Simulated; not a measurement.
Geometry (Å), basis def2-SVP:
```xyz
1

Pm     0.00000     0.00000     0.00000
```

Output of a run of the program:

```
Functional definition: HF
integrals: 0.08 GiB planned
560 factors; integrals over basis functions are off by at most 2.5e-4 eV
mean field: 0.20 GiB planned
mean field evaluation 1: about -16502.4076 eV, gradient 1.6e1 eV
mean field evaluation 2: about -16502.4190 eV, gradient 1.6e1 eV
mean field evaluation 4: about -16503.3584 eV, gradient 1.8e0 eV
mean field evaluation 8: about -16503.5777 eV, gradient 9.8e-1 eV
mean field evaluation 16: about -16503.8146 eV, gradient 2.4e-1 eV
mean field evaluation 32: about -16503.8230 eV, gradient 1.8e-2 eV
mean field evaluation 64: about -16503.8660 eV, gradient 2.6e-6 eV
mean field evaluation 96: about -16503.8688 eV, gradient 6.5e-2 eV
mean field evaluation 128: about -16503.8694 eV, gradient 1.2e-4 eV
mean field evaluation 160: about -16503.8681 eV, gradient 2.0e-1 eV
mean field evaluation 192: about -16503.8676 eV, gradient 1.5e-1 eV
mean field evaluation 224: about -16503.8159 eV, gradient 7.0e-2 eV
mean field evaluation 256: about -16503.7785 eV, gradient 8.2e-2 eV
mean field evaluation 288: about -16502.4076 eV, gradient 1.6e1 eV
mean field evaluation 320: about -16503.5946 eV, gradient 5.6e-1 eV
mean field evaluation 352: about -16503.7004 eV, gradient 5.0e-5 eV
mean field evaluation 384: about -16503.8694 eV, gradient 9.0e-4 eV
mean field evaluation 416: about -16503.8686 eV, gradient 6.0e-2 eV
mean field evaluation 448: about -16503.8691 eV, gradient 2.7e-2 eV
mean field evaluation 480: about -16503.8676 eV, gradient 4.2e-2 eV
mean field evaluation 512: about -16503.8383 eV, gradient 2.6e-1 eV
mean field evaluation 544: about -16503.8691 eV, gradient 1.4e-1 eV
mean field evaluation 576: about -16503.8694 eV, gradient 3.1e-3 eV
mean field evaluation 608: about -16503.8646 eV, gradient 7.1e-1 eV
mean field evaluation 640: about -16503.8694 eV, gradient 4.5e-3 eV
mean field evaluation 672: about -16503.8459 eV, gradient 9.1e-1 eV
mean field evaluation 704: about -16502.9100 eV, gradient 1.5e1 eV
mean field evaluation 736: about -16503.5651 eV, gradient 1.8e0 eV
mean field evaluation 768: about -16503.8238 eV, gradient 1.6e-3 eV
mean field evaluation 800: about -16503.8148 eV, gradient 8.6e-5 eV
mean field evaluation 832: about -16503.7441 eV, gradient 1.9e0 eV
mean field evaluation 864: about -16498.6575 eV, gradient 2.4e1 eV
mean field evaluation 896: about -16501.3336 eV, gradient 1.1e-1 eV
mean field evaluation 928: about -16503.8691 eV, gradient 1.4e-2 eV
mean field evaluation 960: about -16503.8148 eV, gradient 7.9e-4 eV
mean field evaluation 992: about -16499.2179 eV, gradient 1.2e0 eV
mean field evaluation 1024: about -16500.3543 eV, gradient 1.1e-1 eV
mean field evaluation 1056: about -16500.3533 eV, gradient 4.8e-3 eV
mean field evaluation 1088: about -16503.8205 eV, gradient 4.1e-1 eV
mean field evaluation 1120: about -16503.8654 eV, gradient 1.8e-1 eV
mean field evaluation 1152: about -16503.8648 eV, gradient 7.5e-2 eV
mean field evaluation 1184: about -16503.8660 eV, gradient 2.8e-4 eV
mean field evaluation 1216: about -16503.8328 eV, gradient 7.0e-2 eV
mean field evaluation 1248: about -16502.9440 eV, gradient 1.4e0 eV
mean field evaluation 1280: about -16502.6856 eV, gradient 6.7e-1 eV
mean field evaluation 1312: about -16502.2188 eV, gradient 1.5e-1 eV
mean field evaluation 1344: about -16502.2342 eV, gradient 4.9e-3 eV
mean field evaluation 1376: about -16502.1669 eV, gradient 8.7e-3 eV
mean field evaluation 1408: about -16502.0557 eV, gradient 6.0e-1 eV
mean field evaluation 1440: about -16502.1660 eV, gradient 5.6e-3 eV
mean field evaluation 1472: about -16502.0755 eV, gradient 1.4e-2 eV
[...]
determinant -16502.16618244 eV, -606.4434216346 hartree, with singles and doubles -16504.13437273 eV, -606.5157512938 hartree
determinant -16502.07842643 eV, -606.4401966608 hartree, with singles and doubles -16504.00286191 eV, -606.5109183602 hartree
determinant -16502.07249242 eV, -606.4399785898 hartree, with singles and doubles -16504.01048104 eV, -606.5111983583 hartree
determinant -16501.99430044 eV, -606.4371050876 hartree, with singles and doubles -16503.77206324 eV, -606.5024366655 hartree
determinant -16501.99421305 eV, -606.4371018761 hartree, with singles and doubles -16503.76765512 eV, -606.5022746702 hartree
determinant -16501.98828027 eV, -606.4368838507 hartree, with singles and doubles -16503.77114395 eV, -606.5024028822 hartree
determinant -16501.98828014 eV, -606.4368838456 hartree, with singles and doubles -16503.78243454 eV, -606.5028178039 hartree
determinant -16501.96597831 eV, -606.4360642687 hartree, with singles and doubles -16503.48270374 eV, -606.4918029001 hartree
determinant -16501.96300933 eV, -606.4359551606 hartree, with singles and doubles -16503.48445507 eV, -606.4918672603 hartree
determinant -16501.91355559 eV, -606.4341377690 hartree, with singles and doubles -16503.81900022 eV, -606.5041615676 hartree
determinant -16501.90466003 eV, -606.4338108635 hartree, with singles and doubles -16503.80226312 eV, -606.5035464906 hartree
determinant -16501.90330913 eV, -606.4337612188 hartree, with singles and doubles -16504.19638423 eV, -606.5180301744 hartree
determinant -16501.89131023 eV, -606.4333202673 hartree, with singles and doubles -16504.17500291 eV, -606.5172444255 hartree
determinant -16501.87035649 eV, -606.4325502314 hartree, with singles and doubles -16503.80740877 eV, -606.5037355897 hartree
determinant -16501.84960280 eV, -606.4317875477 hartree, with singles and doubles -16504.11820551 eV, -606.5151571592 hartree
determinant -16501.84321599 eV, -606.4315528367 hartree, with singles and doubles -16504.13737981 eV, -606.5158618019 hartree
determinant -16501.84241831 eV, -606.4315235224 hartree, with singles and doubles -16504.17201029 eV, -606.5171344486 hartree
determinant -16501.83081243 eV, -606.4310970141 hartree, with singles and doubles -16504.16694673 eV, -606.5169483661 hartree
determinant -16501.80839650 eV, -606.4302732438 hartree, with singles and doubles -16504.07674496 eV, -606.5136335123 hartree
determinant -16501.79142330 eV, -606.4296494904 hartree, with singles and doubles -16504.10128855 eV, -606.5145354726 hartree
determinant -16501.78476981 eV, -606.4294049789 hartree, with singles and doubles -16504.12710872 eV, -606.5154843463 hartree
determinant -16501.72873784 eV, -606.4273458421 hartree, with singles and doubles -16503.63451574 eV, -606.4973818881 hartree
determinant -16501.72505651 eV, -606.4272105557 hartree, with singles and doubles -16503.63159875 eV, -606.4972746908 hartree
determinant -16501.72473794 eV, -606.4271988484 hartree, with singles and doubles -16503.63426496 eV, -606.4973726721 hartree
determinant -16501.62409737 eV, -606.4235003758 hartree, with singles and doubles -16503.55225460 eV, -606.4943588472 hartree
determinant -16501.62372562 eV, -606.4234867144 hartree, with singles and doubles -16503.55038484 eV, -606.4942901345 hartree
determinant -16501.57939190 eV, -606.4218574799 hartree, with singles and doubles -16503.56910169 eV, -606.4949779662 hartree
determinant -16501.57920251 eV, -606.4218505200 hartree, with singles and doubles -16503.59349548 eV, -606.4958744213 hartree
determinant -16501.50760873 eV, -606.4192194971 hartree, with singles and doubles -16503.63374151 eV, -606.4973534358 hartree
determinant -16501.50507660 eV, -606.4191264432 hartree, with singles and doubles -16503.65609262 eV, -606.4981748238 hartree
determinant -16501.33416794 eV, -606.4128456659 hartree, with singles and doubles -16503.49875961 eV, -606.4923929425 hartree
determinant -16501.25418985 eV, -606.4099065252 hartree, with singles and doubles -16503.31958996 eV, -606.4858085793 hartree
determinant -16501.23515923 eV, -606.4092071627 hartree, with singles and doubles -16503.30995014 eV, -606.4854543222 hartree
determinant -16501.23251027 eV, -606.4091098152 hartree, with singles and doubles -16503.31001120 eV, -606.4854565662 hartree
determinant -16500.47405266 eV, -606.3812370123 hartree, with singles and doubles -16502.20194500 eV, -606.4447358846 hartree
determinant -16503.86940888 eV, -606.5060140520 hartree, with singles and doubles -16505.94728565 eV, -606.5823746146 hartree
determinant -16503.86936097 eV, -606.5060122912 hartree, with singles and doubles -16505.94727838 eV, -606.5823743474 hartree
determinant -16503.86931595 eV, -606.5060106366 hartree, with no singles and doubles
determinant -16503.86599402 eV, -606.5058885583 hartree, with singles and doubles -16505.95199493 eV, -606.5825476775 hartree
determinant -16503.83306974 eV, -606.5046786132 hartree, with singles and doubles -16505.94607076 eV, -606.5823299684 hartree
determinant -16503.82384944 eV, -606.5043397733 hartree, with singles and doubles -16506.11113891 eV, -606.5883961109 hartree
determinant -16503.81478945 eV, -606.5040068250 hartree, with singles and doubles -16506.09700432 eV, -606.5878766745 hartree
determinant -16503.77655755 eV, -606.5026018285 hartree, with singles and doubles -16506.07566518 eV, -606.5870924755 hartree
determinant -16503.76019247 eV, -606.5020004229 hartree, with singles and doubles -16506.05076499 eV, -606.5861774103 hartree
determinant -16503.71610594 eV, -606.5003802727 hartree, with singles and doubles -16505.90463880 eV, -606.5808073718 hartree
determinant -16503.70037463 eV, -606.4998021578 hartree, with singles and doubles -16505.90703978 eV, -606.5808956062 hartree
determinant -16503.65835234 eV, -606.4982578669 hartree, with singles and doubles -16505.91022327 eV, -606.5810125974 hartree
determinant -16503.64760503 eV, -606.4978629108 hartree, with singles and doubles -16506.08936459 eV, -606.5875959196 hartree
determinant -16503.62887632 eV, -606.4971746432 hartree, with singles and doubles -16505.88434724 eV, -606.5800616706 hartree
determinant -16503.61479710 eV, -606.4966572417 hartree, with singles and doubles -16505.89192003 eV, -606.5803399659 hartree
determinant -16503.58537957 eV, -606.4955761673 hartree, with singles and doubles -16505.84929871 eV, -606.5787736612 hartree
determinant -16502.75131349 eV, -606.4649248041 hartree, with singles and doubles -16505.78751963 eV, -606.5765033218 hartree
determinant -16503.86931595 eV, -606.5060106366 hartree, with singles and doubles -16505.77517880 eV, -606.5760498048 hartree
determinant -16502.95967045 eV, -606.4725817814 hartree, with singles and doubles -16504.65053484 eV, -606.5347199016 hartree
determinant -16502.95819886 eV, -606.4725277013 hartree, with singles and doubles -16504.64936367 eV, -606.5346768618 hartree
determinant -16502.95229952 eV, -606.4723109046 hartree, with singles and doubles -16504.63771096 eV, -606.5342486325 hartree
determinant -16502.77315379 eV, -606.4657274204 hartree, with singles and doubles -16504.51540694 eV, -606.5297540427 hartree
determinant -16502.76412152 eV, -606.4653954907 hartree, with singles and doubles -16504.50373052 eV, -606.5293249420 hartree
determinant -16502.23422811 eV, -606.4459222670 hartree, with singles and doubles -16503.91439691 eV, -606.5076673315 hartree
determinant -16502.23422796 eV, -606.4459222615 hartree, with singles and doubles -16503.91441100 eV, -606.5076678492 hartree
determinant -16502.16709923 eV, -606.4434553263 hartree, with singles and doubles -16504.15350025 eV, -606.5164542170 hartree
determinant -16502.16618244 eV, -606.4434216346 hartree, with singles and doubles -16504.14944735 eV, -606.5163052757 hartree
determinant -16502.07842643 eV, -606.4401966608 hartree, with singles and doubles -16504.04343098 eV, -606.5124092461 hartree
determinant -16502.07249242 eV, -606.4399785898 hartree, with singles and doubles -16504.02615582 eV, -606.5117743955 hartree
determinant -16501.99430044 eV, -606.4371050876 hartree, with singles and doubles -16503.78311572 eV, -606.5028428368 hartree
determinant -16501.99421305 eV, -606.4371018761 hartree, with singles and doubles -16503.78328123 eV, -606.5028489192 hartree
determinant -16501.98828027 eV, -606.4368838507 hartree, with singles and doubles -16503.78596353 eV, -606.5029474917 hartree
determinant -16501.98828014 eV, -606.4368838456 hartree, with singles and doubles -16503.78564500 eV, -606.5029357861 hartree
determinant -16501.96597831 eV, -606.4360642687 hartree, with singles and doubles -16503.52234985 eV, -606.4932598677 hartree
determinant -16501.96300933 eV, -606.4359551606 hartree, with singles and doubles -16503.52102514 eV, -606.4932111854 hartree
determinant -16501.91355559 eV, -606.4341377690 hartree, with singles and doubles -16503.82849805 eV, -606.5045106067 hartree
determinant -16501.90466003 eV, -606.4338108635 hartree, with singles and doubles -16503.82570304 eV, -606.5044078918 hartree
determinant -16501.90330913 eV, -606.4337612188 hartree, with singles and doubles -16504.19452551 eV, -606.5179618676 hartree
determinant -16501.89131023 eV, -606.4333202673 hartree, with singles and doubles -16504.21205958 eV, -606.5186062328 hartree
determinant -16501.87035649 eV, -606.4325502314 hartree, with singles and doubles -16503.81679694 eV, -606.5040805986 hartree
determinant -16501.84960280 eV, -606.4317875477 hartree, with singles and doubles -16504.12265395 eV, -606.5153206365 hartree
determinant -16501.84321599 eV, -606.4315528367 hartree, with singles and doubles -16504.15345981 eV, -606.5164527311 hartree
determinant -16501.84241831 eV, -606.4315235224 hartree, with singles and doubles -16504.21216772 eV, -606.5186102069 hartree
determinant -16501.83081243 eV, -606.4310970141 hartree, with singles and doubles -16504.19917322 eV, -606.5181326677 hartree
determinant -16501.80839650 eV, -606.4302732438 hartree, with singles and doubles -16504.11677470 eV, -606.5151045780 hartree
determinant -16501.79142330 eV, -606.4296494904 hartree, with singles and doubles -16504.13027008 eV, -606.5156005241 hartree
determinant -16501.78476981 eV, -606.4294049789 hartree, with singles and doubles -16504.13475511 eV, -606.5157653460 hartree
determinant -16501.72873784 eV, -606.4273458421 hartree, with singles and doubles -16503.64031101 eV, -606.4975948605 hartree
determinant -16501.72505651 eV, -606.4272105557 hartree, with singles and doubles -16503.64338686 eV, -606.4977078960 hartree
determinant -16501.72473794 eV, -606.4271988484 hartree, with singles and doubles -16503.64266778 eV, -606.4976814702 hartree
determinant -16501.62409737 eV, -606.4235003758 hartree, with singles and doubles -16503.56486090 eV, -606.4948221199 hartree
determinant -16501.62372562 eV, -606.4234867144 hartree, with singles and doubles -16503.56449917 eV, -606.4948088267 hartree
determinant -16501.57939190 eV, -606.4218574799 hartree, with singles and doubles -16503.56149159 eV, -606.4946983002 hartree
determinant -16501.57920251 eV, -606.4218505200 hartree, with singles and doubles -16503.58577701 eV, -606.4955907729 hartree
determinant -16501.50760873 eV, -606.4192194971 hartree, with singles and doubles -16503.64354830 eV, -606.4977138286 hartree
determinant -16501.50507660 eV, -606.4191264432 hartree, with singles and doubles -16503.66026497 eV, -606.4983281549 hartree
determinant -16501.33416794 eV, -606.4128456659 hartree, with singles and doubles -16503.48586916 eV, -606.4919192272 hartree
determinant -16501.25418985 eV, -606.4099065252 hartree, with singles and doubles -16503.34040151 eV, -606.4865733895 hartree
determinant -16501.23515923 eV, -606.4092071627 hartree, with singles and doubles -16503.40052203 eV, -606.4887827781 hartree
determinant -16501.23251027 eV, -606.4091098152 hartree, with singles and doubles -16503.33834509 eV, -606.4864978176 hartree
determinant -16500.47405266 eV, -606.3812370123 hartree, with singles and doubles -16502.20387252 eV, -606.4448067196 hartree
determinant -16503.86931595 eV, -606.5060106366 hartree, with no singles and doubles
mean field evaluation 4160: about -16503.6476 eV, gradient 8.8e-7 eV
13 core orbitals not correlated
reference -16503.64760503 eV, -606.4978629108 hartree; 6, 1 occupied and 59, 64 virtual orbitals, 560 factors
second order -1.78921280 eV of doubles, -0.00000000 eV of singles
coupled cluster: 0.20 GiB planned
cycle   1  -2.44176272 eV  change   -3.2e-6 eV  update   4.9e-6
cycle   2  -2.44176550 eV  change   -2.8e-6 eV  update   3.9e-6
cycle   3  -2.44176829 eV  change   -2.8e-6 eV  update   3.5e-6
cycle   4  -2.44177187 eV  change   -3.6e-6 eV  update   3.2e-6
cycle   5  -2.44177663 eV  change   -4.8e-6 eV  update   2.9e-6
cycle   6  -2.44178229 eV  change   -5.7e-6 eV  update   2.6e-6
cycle   7  -2.44179010 eV  change   -7.8e-6 eV  update   2.4e-6
cycle   8  -2.44179339 eV  change   -3.3e-6 eV  update   2.1e-6
coupled cluster: 0.20 GiB planned
perturbative correction -0.14338051 eV, -0.0052691367 hartree
Total energy: -16506.23277893 eV, -606.5928662994 hartree
```

Problem. Write an input that produces this run.

Solution. Several could match. In this run the CCSD(T) energy is built on an unrestricted Hartree–Fock sextet determinant that is a saddle point (−16503.65 eV), not on the lowest determinant found (−16503.87 eV). The input computed here: 
Input:
```yaml
crystal:
  periodic: [false, false, false]
  atoms:
    - {symbol: Pm, position_ang: [0.00000000, 0.00000000, 0.00000000]}
basis:
  gaussian:
    orbitals: def2-SVP
magnetization: {spin_polarized: true, initial_magnetization: 5}
correlation: {method: ccsd_t, electrons: outside_noble_gas}
scf: {lower_state_search: full}
```
